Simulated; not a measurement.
Program: an electronic-structure code.

Input file:

```yaml
accuracy: low
crystal:
  lattice:
    - [5.48, 0.0, 0.0]
    - [2.74, 4.745819, 0.0]
    - [0.0, 0.0, 17.59244]
  atoms:
    - { symbol: Tc, position: [-0.1666667, 0.3333333, 0.0568426] }
    - { symbol: Tc, position: [0.3333333, 0.3333333, 0.0568426] }
    - { symbol: Tc, position: [-0.1666667, 0.8333333, 0.0568426] }
    - { symbol: Tc, position: [0.3333333, 0.8333333, 0.0568426] }
    - { symbol: Tc, position: [0.00446225, 0.00272543, 0.17249175] }
    - { symbol: Tc, position: [0.47884012, 0.01742994, 0.17576003] }
    - { symbol: Tc, position: [0.01195719, 0.48482134, 0.17009837] }
    - { symbol: Tc, position: [0.4978827, 0.4942382, 0.17383493] }
    - { symbol: Tc, position: [-0.2090021, 0.35426322, 0.29025224] }
    - { symbol: Tc, position: [0.33526082, 0.3364553, 0.30110473] }
    - { symbol: Tc, position: [-0.16452928, 0.82133743, 0.29326733] }
    - { symbol: Tc, position: [0.35209829, 0.80755686, 0.3025818] }
    - { symbol: Tc, position: [-0.01266898, 0.03238137, 0.41939686] }
    - { symbol: Tc, position: [0.52723174, -0.00870821, 0.40057493] }
    - { symbol: Tc, position: [0.0347921, 0.47923961, 0.45276222] }
    - { symbol: Tc, position: [0.53820745, 0.43887122, 0.45158783] }
    - { symbol: O, position: [0.19827803, 0.75555953, 0.48859281], spin: 1.0 }
    - { symbol: O, position: [-0.2614845, 0.61261675, 0.52078481] }
magnetization:
  spin_polarized: true
basis:
  ecutwfc: 600.0
kpoints:
  mp_grid: { grid: [2, 2, 1] }
hamiltonian:
  xc: pbesol
scf:
  occupations: { method: fermi_dirac, width: 0.05 }
  lower_state_search: "off"
  max_iter: 79
md:
  timestep: 1
  n_steps: 25
  ensemble: nvt_langevin
  initial_velocities: maxwell_boltzmann
  seed: 291157
  friction: 0.02
  constraints: [{ sites: [0, 1, 2, 3] }]
```

Launched with:

```bash
$ dft run input.yaml --threads 4 --pin off --max-ram 10240MiB --backend cpu --events-out ev --progress --plain --runs-dir out
```

Q: Does this input run?

A: The input was rejected before any iteration.

```
Error: invalid value for `md.temperature`: is required — the nvt_* ensembles, npt_langevin and the maxwell_boltzmann velocity draw need a target temperature in K
```

Time and hardware: the PBEsol dynamics run behind this (18 atoms in its input) lasted 0.02 s of wall time on 4 threads of Intel Xeon Platinum 8488C (Sapphire Rapids), with a peak memory of 0.054 GiB. The host was shared, and the program was a development build.
